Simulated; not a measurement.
`[F][Sn]([F])([F])[O][SiH3]` + `N=C=O` → `O=C=[N][Sn]([F])([F])[F]` + `O[SiH3]`  (ligand exchange at the Sn–O bond)

Calculated with an electronic-structure code (gas phase, PBE0-D4/def2-TZVP geometries, no zero-point term in ΔE). CCSD(T)/CBS adds triple-zeta CCSD(T) − MP2 to the extrapolated MP2 energy (def2 sets, frozen cores). This one scheme is used for every species. Functionals use def2-TZVPP. Elements past krypton have def2 core potentials. For Sn outer-core shells are correlated without core-valence functions, which leaves a few kJ/mol of doubt a bond. Each species was taken in one conformer, which may not be the lowest.

`[F][Sn]([F])([F])[O][SiH3]`:

Cartesian coordinates in Å:
```
F 0.949 -2.142 -2.147
Sn -0.104 -0.765 -1.419
F -0.032 0.710 -2.589
F -1.891 -1.362 -1.365
O 0.541 -0.322 0.311
Si 0.202 0.742 1.532
H -1.185 0.531 2.017
H 0.344 2.137 1.044
H 1.175 0.471 2.615
```

`N=C=O`:

Cartesian coordinates in Å:
```
N 0.315 -0.395 0.575
C -0.209 -0.015 -0.445
O -0.717 0.215 -1.463
H 0.610 0.195 1.332
```

`O=C=[N][Sn]([F])([F])[F]`:

```xyz
7

O     2.364    0.507    1.850
C     1.670    0.443    0.925
N     1.017    0.415   -0.093
Sn   -0.796   -0.189   -0.540
F    -2.116    0.814    0.352
F    -1.067   -2.001   -0.107
F    -1.072    0.012   -2.386
```

`O[SiH3]`:

Z-matrix (Å, degrees):
```
Si
O 1 1.648
H 1 1.489 2 111.7
H 1 1.489 2 111.7 3 120.9
H 1 1.481 2 105.9 3 -119.6
H 2 0.957 1 117.9 3 -60.5
```

```tsv
level	ΔE (kJ/mol)
r2SCANh	-1.7
RPA@PBE/def2-TZVPP	-2.5
MP2/def2-SVP	1.7
MP2/def2-QZVPP	-3.3
```

Task: What does CCSD(T)/CBS give? (An estimate is asked.)

Result: the program gave: -0.6 kJ/mol. The listed levels differ from it by -1.1, -1.9, 2.3, -2.7 kJ/mol.

Largest T1 diagnostic among the species: 0.018.

From r2SCAN to r2SCAN0 (25 % exact exchange), in def2-TZVPP and without D4, ΔE moves by −4.0 kJ/mol. At CCSD(T), def2-SVP lies +3.6 kJ/mol from the extrapolated value and def2-TZVPP −3.4 kJ/mol. Leaving LDA and LC-ωPBE aside and taking each functional with its dispersion term where it has one, the values, not all of them listed here, spread over 9.9 kJ/mol, from PBE-QIDH to BLYP-D4.

CCSD(T)/CBS has its own doubt, a few kJ/mol and more with outer-core shells, so smaller differences from it don't rank the levels.

Wall-clock times of runs on species here (4 to 9 atoms): BLYP-D4/def2-TZVPP single point (4 runs), 0.9 to 1.9 s each on 2 to 8 threads; LC-wPBE/def2-TZVPP single point (2 runs), 2.2 to 2.5 s each on 4 to 8 threads; CCSD(T)/def2-SVP single point (4 runs), 0.4 to 13 s each on 2 to 8 threads; PBE0-D4/def2-TZVP relaxation (4 runs), 6 to 32 s each on 2 to 8 threads; CCSD(T)/def2-QZVPP single point, 28 s on 2 threads; CCSD(T)/def2-TZVPP single point (4 runs), 3.2 s to 5.9 min each on 2 to 8 threads. They ran on Arm Neoverse V1 or Arm Neoverse V2 (where recorded). Some hosts were shared, and the program was a development build.
